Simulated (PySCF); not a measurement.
**TDDFT excited states: C6H14OSi**

C6H14OSi.
SMILES: `CC(=O)[SiH2]C(C)(C)C`

Method used: TDDFT CAM-B3LYP/def2-SVPD, vertical, gas phase, core orbitals frozen in the response in PySCF 2.14.0, density-fitted response routines. One conformer (not necessarily the lowest) at the PBE0-D3(BJ)/def2-SVP geometry, without solvent, vibrations or thermal averaging. Torsions of this conformer, `[CH3:1][C:2](=[O:3])[SiH2:4][C:5]([CH3:6])([CH3:7])[CH3:8]`: C1–C2–Si4–C5 176°, C2–Si4–C5–C6 180°.

Question: What does the calculation give for the low-lying excited states?

Answer: 

```
state  E (eV)  λ (nm)       f   main configurations (H = HOMO, L = LUMO)
   S1    3.53   350.9  0.0006                                  H→L (95%)
   S2    6.41   193.5  0.0034                                H-1→L (94%)
   S3    6.44   192.5  0.0079                   H→L+1 (77%), H→L+3 (14%)
   S4    6.87   180.6  0.0088                   H→L+2 (72%), H→L+3 (10%)
   S5    7.49   165.6   0.174                    H→L+3 (56%), H→L+1 (9%)
   S6    7.68   161.5   0.027  H-1→L+1 (56%), H→L+6 (17%), H-1→L+2 (11%)
   S7    7.79   159.2  0.0025                   H-7→L (73%), H-9→L (12%)
   S8    7.82   158.5   0.037                   H→L+4 (30%), H→L+6 (30%)
   S9    7.87   157.6  0.0023                  H→L+5 (63%), H→L+10 (20%)
  S10    7.98   155.4   0.090      H→L+4 (25%), H-2→L (21%), H→L+6 (16%)
```

Triplets, Tamm–Dancoff:

```json
{"state": "T1", "E (eV)": "2.89", "λ (nm)": "428.9", "main configurations (H = HOMO, L = LUMO)": "H→L (94%)"}
{"state": "T2", "E (eV)": "5.76", "λ (nm)": "215.3", "main configurations (H = HOMO, L = LUMO)": "H-6→L (43%), H-5→L (23%), H-14→L (10%)"}
{"state": "T3", "E (eV)": "6.28", "λ (nm)": "197.3", "main configurations (H = HOMO, L = LUMO)": "H-1→L (57%), H→L+1 (26%)"}
{"state": "T4", "E (eV)": "6.30", "λ (nm)": "196.8", "main configurations (H = HOMO, L = LUMO)": "H→L+1 (45%), H-1→L (35%), H→L+3 (11%)"}
```

The lowest singlet lies at 3.53 eV (351 nm, ultraviolet) and is very weak; its leading configuration is HOMO→LUMO (95%). The most intense listed level is S5 at 7.49 eV (166 nm, f = 0.174), 3.95 eV above S1. Löwdin shares by element: HOMO oxygen 47%, carbon 28% or more, silicon 12%; LUMO carbon 44% or more, oxygen 32%, silicon 11%. Orbital energies (eV): HOMO-3 -10.84, HOMO-2 -10.78, HOMO-1 -9.39, HOMO -8.20, LUMO 0.04, LUMO+1 1.08, LUMO+2 1.44. Of the 10 states listed, 4 reach f = 0.01 and none stays under 0.0005. The listed states span 4.45 eV, and the widest gap between neighbours is 2.88 eV (S1 to S2). No computed singlet lies in the visible range (380 to 750 nm); the lowest, at 351 nm, stands 0.27 eV above its violet end (3.26 eV); a Tamm–Dancoff triplet lies at 429 nm, without intensity as long as spin–orbit coupling is left out. All these states lie below the vertical ionisation energy of 8.89 eV (ΔSCF). The window holds the lowest 10 singlets.

The run took 12 min on Arm Neoverse N1, one thread, on a shared host, and the process peaked at 1.4 GiB of memory.
